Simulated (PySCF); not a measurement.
# Computed structure and properties of ThO2(H2O)4

System: ThO2(H2O)4 (singlet; a saddle point, relaxed within its symmetry); start: displaced along the imaginary mode (C4h). Method: PySCF 2.14.0, RKS B3LYP, Th Stuttgart RSC 1997 with ECP60, O def2-SVP, H def2-SVP; non-relativistic Hamiltonian with scalar-relativistic core potentials where named; density fitting; no spin-orbit coupling.

Input of the relaxation:

```python
mol = gto.M(atom='''
Th     0.00000    -0.00000     0.00000
O      0.00000    -0.00000     1.98192
O     -0.00000     0.00000    -1.98192
O      2.64951     0.03821    -0.00000
H      3.21383    -0.25000     0.78431
H      3.21383    -0.25000    -0.78431
O     -0.03821     2.64951     0.00000
H      0.25000     3.21383     0.78431
H      0.25000     3.21383    -0.78431
O     -2.64951    -0.03821     0.00000
H     -3.21383     0.25000     0.78431
H     -3.21383     0.25000    -0.78431
O      0.03821    -2.64951    -0.00000
H     -0.25000    -3.21383     0.78431
H     -0.25000    -3.21383    -0.78431''',
    basis={'Th': 'Stuttgart RSC 1997', 'O': 'def2-SVP', 'H': 'def2-SVP'},
    ecp={'Th': 'Stuttgart RSC 1997'},
    charge=0, spin=0)
mf = dft.RKS(mol, xc='B3LYP')
mf.grids.atom_grid = (50, 194)  # f atoms: unpruned, at least (60, 302)
mf = mf.density_fit()  # fitting sets: Th AutoAux, O def2-universal-JKFIT, H def2-universal-JKFIT
mf.conv_tol = 1e-08; mf.max_cycle = 55
mf.kernel(dm0)  # dm0: converged density of the start geometry
# quasi-Newton relaxation in Cartesian coordinates to a largest gradient under 0.00045 Eh/bohr, steps kept in the point group
```

Run from Python with OMP_NUM_THREADS=4; the lines above give its settings. Where DIIS fails, smearing, a level shift and second-order steps follow.
It took 2.3 min on 4 threads of Arm Neoverse V2 (shared host), from the converged density of the start.

Course of the relaxation:

| step | energy above end (eV) | largest force component within the symmetry (eV/Å) |
| --- | --- | --- |
| 0 | 0.3715 | 2.475 |
| 1 | 0.0064 | 0.104 |
| 2 | 0.0031 | 0.063 |
| 3 | 0.0023 | 0.017 |
| 4 | 0.0019 | 0.024 |
| 5 | 0.0009 | 0.034 |
| 6 | 0.0006 | 0.017 |
| 7 | 0.0004 | 0.023 |
| 8 | 0.0002 | 0.026 |
| 9 | 0.0001 | 0.021 |
| 10 | 0.0000 | 0.010 |

Relaxed geometry (C4h):

```xyz
15

Th    0.0000    0.0000    0.0000
O     0.0000    0.0000    1.9808
O     0.0000    0.0000   -1.9808
O     2.6638    0.0347    0.0000
H     3.1587   -0.2446    0.7828
H     3.1587   -0.2446   -0.7828
O    -0.0347    2.6638    0.0000
H     0.2446    3.1587    0.7828
H     0.2446    3.1587   -0.7828
O    -2.6638   -0.0347    0.0000
H    -3.1587    0.2446    0.7828
H    -3.1587    0.2446   -0.7828
O     0.0347   -2.6638    0.0000
H    -0.2446   -3.1587    0.7828
H    -0.2446   -3.1587   -0.7828
```

| contact | Å |
| --- | --- |
| Th1–O2 (O) | 1.981 |
| Th1–O3 (O) | 1.981 |
| Th1–O4 (H2O) | 2.664 |
| Th1–O7 (H2O) | 2.664 |
| Th1–O10 (H2O) | 2.664 |
| Th1–O13 (H2O) | 2.664 |

On the finer grid (75, 302):

* HOMO: -3.58 eV
* LUMO: -0.92 eV
* Dipole about the centre of mass: 0.00 D
* Set of Mulliken populations of Th1 outside the core potential: s 4.17, p 12.41, d 11.75, f 1.53
* D3(BJ) dispersion energy (not in the energies): -0.540 eV

```
atom  Mulliken (e)  Löwdin (e)  spin (e)
 Th1          0.14       -1.50      0.00
  O2         -0.50       -0.07      0.00
  O3         -0.50       -0.07      0.00
  O4         -0.21        0.14      0.00
  H5          0.21        0.14      0.00
  H6          0.21        0.14      0.00
  O7         -0.21        0.14      0.00
  H8          0.21        0.14      0.00
  H9          0.21        0.14      0.00
 O10         -0.21        0.14      0.00
 H11          0.21        0.14      0.00
 H12          0.21        0.14      0.00
 O13         -0.21        0.14      0.00
 H14          0.21        0.14      0.00
 H15          0.21        0.14      0.00
```

On the grid (50, 194), as all that follows. Harmonic modes: 6 unstable, so a saddle point once the symmetry is let go (counted below −25 cm⁻¹); lowest -91 cm⁻¹ (negative: unstable), highest 3904 cm⁻¹, zero-point energy 2.684 eV.

Rigid scan of O along the line from its metal:

distance to O2 (Å), energy (eV) and a bar:
```
     1.68      1.779 ##############################
     1.78      0.680 ###########
     1.88      0.148 ##
     1.98      0.000 
     2.08      0.115 ##
     2.18      0.405 #######
     2.28      0.809 ##############
```

Taking off one H2O (charge 0, singlet; the rest: singlet) in vacuum, both parts rigid, costs 0.98 eV; the small basis without counterpoise inflates it.

Rigid scan of H2O along the line from its metal:

| distance to O4 (Å) | energy (eV) |
| --- | --- |
| 2.36 | 0.255 |
| 2.46 | 0.096 |
| 2.56 | 0.021 |
| 2.66 | 0.000 |
| 2.76 | 0.015 |
| 2.86 | 0.052 |
| 3.06 | 0.158 |

One start shape was tried, so this needn't be the lowest isomer.
